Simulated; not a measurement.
Species: the radon ion Rn3.5+. Configuration: [Xe] 4f14 5d(up 5, down 4.5) 6s2 6p3 (fractional occupations, a model configuration).

All-electron calculation, scalar-relativistic Kohn-Sham, r2SCAN, spin-polarised, spherical densities, finite nucleus; open shells are filled with parallel spins first (spin-orbit coupling, left out, can overturn this in heavy ions); meta-GGA in the generalised Kohn-Sham scheme; Fermi nuclear charge, rms radius 5.6915 fm. Program: a radial shooting solver on a logarithmic mesh with Libxc functionals.

Energy parts (eV):
| part | energy |
|---|---|
| total | -640732.89 |
| kinetic | 734269.25 |
| electron-nucleus | -1603769.61 |
| Hartree | 240161.58 |
| exchange-correlation | -11394.12 |

Orbitals (lengths in bohr, moments of r in powers of bohr):
\begin{tabular}{lrrr}
orbital & occ. & eigenvalue (eV) & <r^2> \\ \hline
1s up & 1 & -98710.87 & 0.0003154 \\
1s down & 1 & -98710.73 & 0.0003154 \\
2s up & 1 & -18042.59 & 0.004752 \\
2s down & 1 & -18042.46 & 0.004752 \\
2p up & 3 & -15307.80 & 0.004120 \\
2p down & 3 & -15307.63 & 0.004120 \\
3s up & 1 & -4469.482 & 0.03043 \\
3s down & 1 & -4469.416 & 0.03043 \\
3p up & 3 & -3693.073 & 0.03193 \\
3p down & 3 & -3692.980 & 0.03193 \\
3d up & 5 & -2946.393 & 0.02653 \\
3d down & 5 & -2946.255 & 0.02653 \\
4s up & 1 & -1104.901 & 0.1433 \\
4s down & 1 & -1104.689 & 0.1433 \\
4p up & 3 & -849.6459 & 0.1650 \\
4p down & 3 & -849.4492 & 0.1650 \\
4d up & 5 & -567.4415 & 0.1830 \\
4d down & 5 & -567.2100 & 0.1829 \\
4f up & 7 & -260.4195 & 0.1962 \\
4f down & 7 & -260.1477 & 0.1960 \\
5s up & 1 & -246.1912 & 0.6622 \\
5s down & 1 & -245.3221 & 0.6627 \\
5p up & 3 & -171.4833 & 0.8477 \\
5p down & 3 & -170.6541 & 0.8467 \\
5d up & 5 & -87.4996 & 1.292 \\
5d down & 4.5 & -86.4394 & 1.268 \\
6s up & 1 & -59.6702 & 3.445 \\
6s down & 1 & -56.0372 & 3.335 \\
6p up & 3 & -42.2161 & 4.838 \\
6p down & 0 & -37.9646 & 4.777 \\
\end{tabular}

The highest occupied level is 6p up at -42.216 eV. Spin moment in Bohr magnetons: 3.5. Summed over all electrons, <r^2> = 46.27 bohr^2, which gives a Langevin (diamagnetic) susceptibility term of -36.6 x 10^-6 cm^3/mol. The electron density at the nucleus is 4.092e+06 e/bohr^3 (large components only). The density falls to 0.001 e/bohr^3 at r = 3.66 bohr. The spin density at the nucleus is -44.65 e/bohr^3 (1s -3.55, 2s -0.12, 3s 2.72, 4s 5.08, 5s 1.13, 6s -49.91).

The calculation behind this needed 0.25 s of wall time on one thread (processor not recorded).
